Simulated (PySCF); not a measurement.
Bonds (- single, = double, # triple, : aromatic): C1-N2 1.445 Å, N2-C3 1.339 Å, C3=O4 1.203 Å, C3-C5 1.558 Å, C5-F6 1.347 Å, C5-F7 1.348 Å, C5-F8 1.324 Å. C1 carries H9, H10, H11; N2 carries H12.

Gas phase, rapidly exchanging positions averaged, no relativistic terms, a single conformation. Coordinates at the GFN2-xTB level; PBE0/pcSseg-1 with gauge-including orbitals; PySCF 2.14.0 with density-fitted response routines.

**Question.** Predict the 2D correlation tables (HSQC, COSY, HMBC).

**Answer.** 

HSQC (one-bond C–H):
| δH | δC |
| --- | --- |
| 3.20 (H9/H10/H11) | 26.7 (C1) |

COSY cross peaks (H two or three bonds apart, from the bond graph; peaks can be absent where the dihedral angle is near 90°):
| δH | δH |
| --- | --- |
| 5.00 (H12) | 3.20 (H9/H10/H11) |

HMBC (two and three bonds, from the bond graph):
| δH | δC |
| --- | --- |
| 5.00 (H12) | 159.5 (C3), 126.3 (C5), 26.7 (C1) |
| 3.20 (H9/H10/H11) | 159.5 (C3) |

References, each an isolated molecule treated in the same way: TMS for 1H (31.72 ppm), 13C (186.93 ppm).

Exchangeable OH/NH protons stand at their gas-phase positions; hydrogen bonding in a real sample shifts them, mostly to higher δ. Shifts are as computed. Against solution values, carbons near 30 ppm lie about +3 ppm off and those near 130 ppm about +5 ppm. Of 1211 compounds with measured shifts, 218 miss one by over three times the rms of a fit or turn the order of signals round; such compounds aren't used in these exercises. The C=O carbon of an acid or of an amide with N–H lies up to 10 ppm further downfield in solution, through hydrogen bonding that the calculation lacks.

Run time: the PBE0/pcSseg-1 NMR shielding run behind this (12 atoms in its input) took 17 s of wall time on one thread (processor not recorded).
